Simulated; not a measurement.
The numbers below are computed, except where a source is named.
The tantalum ion Ta6+, configuration [Xe] 4f(5/2: 6, 7/2: 6) 5d(3/2: 1, 5/2: 0) (not the ground configuration).

Level of theory: Dirac Kohn-Sham, relativistic LDA (MacDonald-Vosko exchange, VWN5 correlation), spin-unpolarised, spherical densities, finite nucleus; Fermi nuclear charge, rms radius 5.3507 fm (a radial shooting solver on a logarithmic mesh with Libxc functionals).

Energy parts (hartree):
total: -15575.0179
kinetic: 17413.6896
electron-nucleus: -38588.0931
Hartree: 5873.7066
exchange-correlation: -274.3210

Orbitals (lengths in bohr, moments of r in powers of bohr):
| orbital | occ. | eigenvalue (hartree) | <r^4> | small-component weight |
|---|---|---|---|---|
| 1s1/2 | 2 | -2458.045 | 6.313e-07 | 7.50e-02 |
| 2s1/2 | 2 | -425.5830 | 0.00009478 | 1.70e-02 |
| 2p1/2 | 2 | -407.3351 | 0.00005712 | 1.71e-02 |
| 2p3/2 | 4 | -361.2538 | 0.00008202 | 1.55e-02 |
| 3s1/2 | 2 | -100.3660 | 0.003512 | 5.57e-03 |
| 3p1/2 | 2 | -92.16889 | 0.003100 | 5.52e-03 |
| 3p3/2 | 4 | -82.24155 | 0.004053 | 5.06e-03 |
| 3d3/2 | 4 | -68.27134 | 0.002759 | 4.95e-03 |
| 3d5/2 | 6 | -66.09737 | 0.002995 | 4.83e-03 |
| 4s1/2 | 2 | -23.26277 | 0.08192 | 1.85e-03 |
| 4p1/2 | 2 | -19.86553 | 0.08929 | 1.76e-03 |
| 4p3/2 | 4 | -17.54501 | 0.1166 | 1.58e-03 |
| 4d3/2 | 4 | -11.91997 | 0.1481 | 1.40e-03 |
| 4d5/2 | 6 | -11.48720 | 0.1609 | 1.35e-03 |
| 5s1/2 | 2 | -5.71311 | 2.190 | 4.51e-04 |
| 5p1/2 | 2 | -4.64497 | 3.048 | 3.87e-04 |
| 4f5/2 | 6 | -4.42044 | 0.3910 | 9.84e-04 |
| 4f7/2 | 6 | -4.34023 | 0.4120 | 9.65e-04 |
| 5p3/2 | 4 | -4.25081 | 3.964 | 3.44e-04 |
| 5d3/2 | 1 | -2.73329 | 9.387 | 2.29e-04 |
| 5d5/2 | 0 | -2.68186 | 10.06 | 2.22e-04 |

The highest occupied level is 5d3/2 at -74.377 eV. The electron density at the nucleus is 1.294e+06 e/bohr^3.

Run time: the run behind this took 0.22 s (wall time) on one thread (processor not recorded).
